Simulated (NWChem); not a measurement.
```csv
,SMILES,formula,geometry optimised at
A,BrC(Br)(Cl)Br,CBr3Cl,PBE0/def2-SVP
B,CC(Br)Br,C2H4Br2,PBE0/def2-SVP
C,C[SiH](C)C,C3H10Si,PBE0/def2-SVP
D,Br[SiH2]Br,SiH2Br2,PBE0/def2-SVP
```

### Question
Rank by dipole moment, lowest first, as NWChem gives it at LDA (Slater exchange, VWN5)/def2-TZVPD.

### Answer
A (0.03 D), C (0.60 D), D (1.06 D), B (1.96 D)
